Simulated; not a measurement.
Reactions of CH6B2, SMILES `BBC`.

Calculated with an electronic-structure code (gas phase, PBE0-D4/def2-TZVP geometries, no zero-point term in ΔE). CBS: MP2 limit from def2 TZ/QZ plus the TZ coupled-cluster correction, frozen cores. This one scheme is used for every species. Functionals use def2-TZVPP. B3LYP here is the variant with VWN-RPA as its local correlation; programs differ in this. def2 core potentials past Kr. For Br, In, Se outer-core shells are correlated without core-valence functions, which leaves a few kJ/mol of doubt a bond. Scalar relativity is left out up to krypton. Each species was taken in one conformer, which may not be the lowest. Close contacts that the SMILES don't draw, and that count in the energies: H···B 1.32 Å in `CB[BH][AlH][NH2]`; H···Al 2.02 Å in `B[NH][Al]([F])[SH]`.

```
                                                         reaction  CCSD/CBS(def2) (kJ/mol)  ωB97X-V (kJ/mol)  B3LYP-D4 (kJ/mol)  CCSD(T)/CBS(def2) (kJ/mol)
                        `BBC` + `OCOB[SeH]` → `BBB[SeH]` + `COCO`                      187               182                183                         187
                    `BBC` + `C[SiH](F)PN` → `CBBN` + `C[SiH](F)P`                     -161              -158               -160                        -164
                        `BBC` + `BS[SiH2]C` → `BS[SiH2]BC` + `BC`                        8                 9                  7                           6
          `BBC` + `N=[CH][AlH][NH2]` → `CB[BH][AlH][NH2]` + `C=N`                      -41               -38                -36                         -55
                                `BBC` + `CBSCF` → `BSBC` + `CBCF`                     -128              -123               -123                        -128
                  `BBC` + `BC1C[SiH2]1` → `BC1(B)C[SiH2]1` + `BC`                      -54               -49                -47                         -55
       `BBC` + `[NH2][Al]([F])[SH]` → `B[NH][Al]([F])[SH]` + `BC`                     -127              -126               -123                        -131
`BBC` + `[SiH3]N[SiH2][SiH2]Cl` → `B[SiH2]N[SiH3]` + `CB[SiH2]Cl`                       29                33                 38                          31
                                  `BBC` + SiH₄ → `CB[SiH3]` + BH₃                       18                20                 23                          17
              `BBC` + `[NH2][InH][Br]` → `CB[BH][InH][NH2]` + HBr                      132               133                125                         126
```

Largest T1 diagnostic: 0.016, for `CB[BH][InH][NH2]`.

Wall-clock times of runs on species here (2 to 13 atoms): PBE0-D4/def2-TZVPP single point (29 runs), 0.45 to 10 s each on 2 to 4 threads; B3LYP-D4/def2-TZVPP single point (29 runs), 0.55 to 14 s each on 2 to 4 threads; wB97X-V/def2-TZVPP single point (29 runs), 1.1 to 17 s each on 2 to 4 threads; PBE0-D4/def2-TZVP relaxation (29 runs), 2 s to 2 min each on 2 to 4 threads; CCSD(T)/def2-TZVPP single point (29 runs), 0.85 s to 10 min each on 2 to 4 threads, plus one NVIDIA H100 GPU for one of the runs; PBE0-D4/def2-TZVP vibrational analysis (23 runs), 3.5 s to 4 min each on 2 to 4 threads. They ran on various AMD EPYC, Arm Neoverse and Intel Xeon processors (where recorded). Some hosts and some GPUs were shared with other jobs. The program was a development build.
